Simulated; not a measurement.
Results of a calculation; reference values are marked as such.
All-electron atom: Fm3+ in [Rn] 5f10.5 7s0.5 (fractional occupations, a model configuration).

Level of theory: scalar-relativistic Kohn-Sham, r2SCAN, spin-polarised, spherical densities, finite nucleus; open shells are filled with parallel spins first (spin-orbit coupling, left out, can overturn this in heavy ions); meta-GGA in the generalised Kohn-Sham scheme; Fermi nuclear charge, rms radius 5.89 fm (estimated from 0.836 A^(1/3) + 0.57 fm) (a radial shooting solver on a logarithmic mesh with Libxc functionals).

Energy parts (eV):
| part | energy |
|---|---|
| total | -944100.99 |
| kinetic | 1153626.54 |
| electron-nucleus | -2426760.09 |
| Hartree | 343982.46 |
| exchange-correlation | -14949.90 |

Orbitals (lengths in bohr, moments of r in powers of bohr):
[
 {"orbital": "1s up", "occ.": "1", "eigenvalue (eV)": "-142745.7", "<r^2>": "0.0002050"},
 {"orbital": "1s down", "occ.": "1", "eigenvalue (eV)": "-142745.7", "<r^2>": "0.0002050"},
 {"orbital": "2s up", "occ.": "1", "eigenvalue (eV)": "-27651.09", "<r^2>": "0.003026"},
 {"orbital": "2s down", "occ.": "1", "eigenvalue (eV)": "-27651.08", "<r^2>": "0.003025"},
 {"orbital": "2p up", "occ.": "3", "eigenvalue (eV)": "-22230.50", "<r^2>": "0.002845"},
 {"orbital": "2p down", "occ.": "3", "eigenvalue (eV)": "-22230.48", "<r^2>": "0.002845"},
 {"orbital": "3s up", "occ.": "1", "eigenvalue (eV)": "-7205.229", "<r^2>": "0.01941"},
 {"orbital": "3s down", "occ.": "1", "eigenvalue (eV)": "-7204.458", "<r^2>": "0.01941"},
 {"orbital": "3p up", "occ.": "3", "eigenvalue (eV)": "-5724.705", "<r^2>": "0.02160"},
 {"orbital": "3p down", "occ.": "3", "eigenvalue (eV)": "-5723.879", "<r^2>": "0.02160"},
 {"orbital": "3d up", "occ.": "5", "eigenvalue (eV)": "-4598.721", "<r^2>": "0.01816"},
 {"orbital": "3d down", "occ.": "5", "eigenvalue (eV)": "-4598.086", "<r^2>": "0.01816"},
 {"orbital": "4s up", "occ.": "1", "eigenvalue (eV)": "-1955.514", "<r^2>": "0.08796"},
 {"orbital": "4s down", "occ.": "1", "eigenvalue (eV)": "-1955.162", "<r^2>": "0.08799"},
 {"orbital": "4p up", "occ.": "3", "eigenvalue (eV)": "-1472.246", "<r^2>": "0.1051"},
 {"orbital": "4p down", "occ.": "3", "eigenvalue (eV)": "-1472.038", "<r^2>": "0.1051"},
 {"orbital": "4d up", "occ.": "5", "eigenvalue (eV)": "-1041.062", "<r^2>": "0.1138"},
 {"orbital": "4d down", "occ.": "5", "eigenvalue (eV)": "-1040.786", "<r^2>": "0.1138"},
 {"orbital": "4f up", "occ.": "7", "eigenvalue (eV)": "-605.8599", "<r^2>": "0.1078"},
 {"orbital": "4f down", "occ.": "7", "eigenvalue (eV)": "-605.2324", "<r^2>": "0.1078"},
 {"orbital": "5s up", "occ.": "1", "eigenvalue (eV)": "-477.3816", "<r^2>": "0.3617"},
 {"orbital": "5s down", "occ.": "1", "eigenvalue (eV)": "-475.3468", "<r^2>": "0.3603"},
 {"orbital": "5p up", "occ.": "3", "eigenvalue (eV)": "-323.5969", "<r^2>": "0.4655"},
 {"orbital": "5p down", "occ.": "3", "eigenvalue (eV)": "-320.8082", "<r^2>": "0.4637"},
 {"orbital": "5d up", "occ.": "5", "eigenvalue (eV)": "-175.6051", "<r^2>": "0.6244"},
 {"orbital": "5d down", "occ.": "5", "eigenvalue (eV)": "-172.3489", "<r^2>": "0.6235"},
 {"orbital": "6s up", "occ.": "1", "eigenvalue (eV)": "-94.7256", "<r^2>": "1.694"},
 {"orbital": "6s down", "occ.": "1", "eigenvalue (eV)": "-92.4153", "<r^2>": "1.723"},
 {"orbital": "6p up", "occ.": "3", "eigenvalue (eV)": "-57.0525", "<r^2>": "2.604"},
 {"orbital": "6p down", "occ.": "3", "eigenvalue (eV)": "-55.5661", "<r^2>": "2.640"},
 {"orbital": "5f up", "occ.": "7", "eigenvalue (eV)": "-39.7124", "<r^2>": "1.284"},
 {"orbital": "5f down", "occ.": "3.5", "eigenvalue (eV)": "-36.6748", "<r^2>": "1.326"},
 {"orbital": "7s up", "occ.": "0.5", "eigenvalue (eV)": "-25.5676", "<r^2>": "9.345"},
 {"orbital": "6d up", "occ.": "0", "eigenvalue (eV)": "-25.1480", "<r^2>": "5.641"},
 {"orbital": "6d down", "occ.": "0", "eigenvalue (eV)": "-23.8825", "<r^2>": "5.665"},
 {"orbital": "7s down", "occ.": "0", "eigenvalue (eV)": "-23.7936", "<r^2>": "9.518"},
 {"orbital": "7p up", "occ.": "0", "eigenvalue (eV)": "-17.6797", "<r^2>": "13.62"}
]

The highest occupied level is 7s up at -25.568 eV. The electron density at the nucleus is 1.368e+07 e/bohr^3 (large components only). Summed over all electrons, <r^2> = 51.03 bohr^2, which gives a Langevin (diamagnetic) susceptibility term of -40.4 x 10^-6 cm^3/mol. The spin density at the nucleus is 279.6 e/bohr^3 (1s 1.3, 2s -1.4, 3s -31.4, 4s 40.7, 5s -109.8, 6s 98.5, 7s 281.7).

The calculation behind this took 0.37 s of wall time on one thread (processor not recorded).
